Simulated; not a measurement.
Species: a nucleus of charge 96.3 with 96 electrons. Configuration: [Rn] 5f7 6d1 7s2. Calculated with a radial shooting solver on a logarithmic mesh with Libxc functionals: Dirac Kohn-Sham, PBE, spin-unpolarised, spherical densities, finite nucleus; open shells fill j = l - 1/2 first; Fermi nuclear charge, rms radius 5.82 fm (estimated from 0.836 A^(1/3) + 0.57 fm).

Unscreened Slater integrals over Kohn-Sham orbitals (hartree). Large and small components are both included. Empty in this configuration: 6d5/2.

integral,value
"F0(6d3/2,6d3/2)",0.32069
"F2(6d3/2,6d3/2)",0.16302
"F0(6d3/2,7s1/2)",0.27137
"G2(6d3/2,7s1/2)",0.10429
"F0(6d3/2,5f7/2)",0.40719
"F2(6d3/2,5f7/2)",0.12718
"G3(6d3/2,5f7/2)",0.055695
"G5(6d3/2,5f7/2)",0.041367
"F0(6d3/2,5f5/2)",0.40892
"F2(6d3/2,5f5/2)",0.12415
"G1(6d3/2,5f5/2)",0.070987
"G3(6d3/2,5f5/2)",0.052074
"F0(6d3/2,6d5/2)",0.30887
"F2(6d3/2,6d5/2)",0.15608
"G2(6d3/2,6d5/2)",0.15562
"G4(6d3/2,6d5/2)",0.10112
"F0(7s1/2,7s1/2)",0.24561
"F0(7s1/2,5f7/2)",0.31127
"G3(7s1/2,5f7/2)",0.017931
"F0(7s1/2,5f5/2)",0.31207
"G3(7s1/2,5f5/2)",0.016717
"F0(7s1/2,6d5/2)",0.26485
"G2(7s1/2,6d5/2)",0.11044
"F0(5f7/2,5f7/2)",0.74632
"F2(5f7/2,5f7/2)",0.36652
"F4(5f7/2,5f7/2)",0.23793
"F6(5f7/2,5f7/2)",0.17419
"F0(5f7/2,5f5/2)",0.75734
"F2(5f7/2,5f5/2)",0.37243
"F4(5f7/2,5f5/2)",0.24196
"G2(5f7/2,5f5/2)",0.37191
"G4(5f7/2,5f5/2)",0.24169
"G6(5f7/2,5f5/2)",0.17703
"F0(5f7/2,6d5/2)",0.38300
"F2(5f7/2,6d5/2)",0.11199
"F4(5f7/2,6d5/2)",0.057278
"G1(5f7/2,6d5/2)",0.063293
"G3(5f7/2,6d5/2)",0.046237
"G5(5f7/2,6d5/2)",0.034474
"F0(5f5/2,5f5/2)",0.76882
"F2(5f5/2,5f5/2)",0.37887
"F4(5f5/2,5f5/2)",0.24642
"F0(5f5/2,6d5/2)",0.38444
"F2(5f5/2,6d5/2)",0.10907
"F4(5f5/2,6d5/2)",0.054959
"G1(5f5/2,6d5/2)",0.057731
"G3(5f5/2,6d5/2)",0.043000
"G5(5f5/2,6d5/2)",0.032275
"F0(6d5/2,6d5/2)",0.29829
"F2(6d5/2,6d5/2)",0.15072
"F4(6d5/2,6d5/2)",0.097740

Time and hardware: the run behind this needed 0.17 s on one thread (processor not recorded).
